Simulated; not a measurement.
A set of 12 reactions (ligand exchange), with CCSD(T)/CBS values in kJ/mol:

| reaction | ΔE |
| --- | --- |
| `OC(O)[O][GeH3]` + `O[SiH](F)S` → `O[SiH](F)[S][GeH3]` + `OC(O)O` | -24.0 |
| `[SiH3]B1C[SiH2]1` + `C=C(N)Br` → `C=C(Br)N[SiH3]` + `B1C[SiH2]1` | -47.5 |
| `BOB(N)Cl` + `C[SiH](O)Br` → `BO[SiH](C)Br` + `NB(O)Cl` | -16.4 |
| `CBF` + `NC=[Se]` → `CBNC=[Se]` + H–F | 26.0 |
| `O[SiH2][SiH](S)Cl` + `[NH2][ZnH]` → `O[SiH2][NH][ZnH]` + `S[SiH2]Cl` | -94.8 |
| `C[SiH2]N[SiH2]Cl` + CH₃OH → `CO[SiH2]Cl` + `C[SiH2]N` | -28.7 |
| `F[Si](Cl)(Cl)Cl` + NH₃ → `N[Si](F)(Cl)Cl` + HCl | 20.0 |
| `[SiH3]BB1CC1` + `NBO` → `OBN[SiH3]` + `BB1CC1` | -45.9 |
| `[BH2][GaH][CH2][SiH2]F` + `N[SiH](O)O` → `O[SiH](O)N[SiH2]F` + `[BH2][GaH][CH3]` | -56.2 |
| `O[SiH2]O[SiH](O)O` + `O[SiH](O)F` → `O[SiH](O)O[SiH](O)F` + `O[SiH2]O` | 0.6 |
| `B[SiH2][CH]1[NH][AlH]1` + `N[SiH](F)F` → `BN[SiH](F)F` + `[SiH3][CH]1[NH][AlH]1` | -160.2 |
| `CB(Cl)O[SiH3]` + HBr → `[SiH3]OB(Cl)Br` + CH₄ | -65.3 |

Gas-phase electronic energies from the program, PBE0-D4/def2-TZVP geometries. CBS: MP2 limit from def2 TZ/QZ plus the TZ coupled-cluster correction, frozen cores. This one scheme is used for every species. DFT in def2-TZVPP. B3LYP here is the variant with VWN-RPA as its local correlation; programs differ in this. For Br, Ga, Ge, Se outer-core shells are correlated without core-valence functions, which leaves a few kJ/mol of doubt a bond. Scalar relativity is left out up to krypton. Each species was taken in one conformer, which may not be the lowest.

Q: Give the mean, mean absolute and largest difference (level minus CCSD(T)/CBS, kJ/mol) for: PBE-D4, PBE0-D4, B3LYP-D4, ωB97X-V, PBE, PBE0, B3LYP, HF/def2-TZVPP, SCS-MP2/def2-TZVPP, CCSD/def2-TZVPP, CCSD(T)/def2-TZVPP, HF/def2-QZVPP, SCS-MP2/def2-QZVPP, CCSD/CBS(def2). (An estimate is asked.)

A: the program gave:
| level | mean | mean absolute | largest |
| --- | --- | --- | --- |
| PBE-D4 | 8.0 | 9.4 | 28.2 |
| PBE0-D4 | 4.9 | 6.4 | 16.3 |
| B3LYP-D4 | 1.6 | 3.0 | 12.2 |
| ωB97X-V | 1.9 | 2.8 | 16.0 |
| PBE | 8.2 | 9.2 | 25.7 |
| PBE0 | 5.0 | 6.1 | 14.6 |
| B3LYP | 1.9 | 5.0 | 21.4 |
| HF/def2-TZVPP | -5.3 | 12.8 | 30.7 |
| SCS-MP2/def2-TZVPP | -2.8 | 4.7 | -10.0 |
| CCSD/def2-TZVPP | -0.8 | 3.2 | 6.3 |
| CCSD(T)/def2-TZVPP | 0.0 | 1.8 | 4.2 |
| HF/def2-QZVPP | -5.6 | 13.4 | 30.9 |
| SCS-MP2/def2-QZVPP | -2.9 | 4.4 | -10.8 |
| CCSD/CBS(def2) | -0.8 | 1.9 | 4.0 |

The largest T1 diagnostic in the set is 0.017, for `CBNC=[Se]` (customary mark 0.02).

CCSD(T)/CBS is a level of theory with its own doubt, and the functionals carry their triple-zeta basis error, so these figures describe this set and don't rank the functionals.

Wall times of runs on species here (2 to 13 atoms): PBE-D4/def2-TZVPP single point (48 runs), 0.2 to 16 s each on 2 to 4 threads, plus one NVIDIA H100 GPU for 3 of the runs; CCSD(T)/def2-QZVPP single point (12 runs), 0.75 to 87 s each on 2 threads, plus one NVIDIA H100 GPU for 6 of the runs; MP2/def2-QZVPP single point (34 runs), 4.9 to 41 s each on 2 to 4 threads, plus one NVIDIA H100 GPU for 3 of the runs; PBE0-D4/def2-TZVP vibrational analysis (37 runs), 1.2 s to 7.5 min each on 2 to 4 threads. They ran on various AMD EPYC, Arm Neoverse and Intel Xeon processors (where recorded). Some hosts and some GPUs were shared with other jobs. The program was a development build.
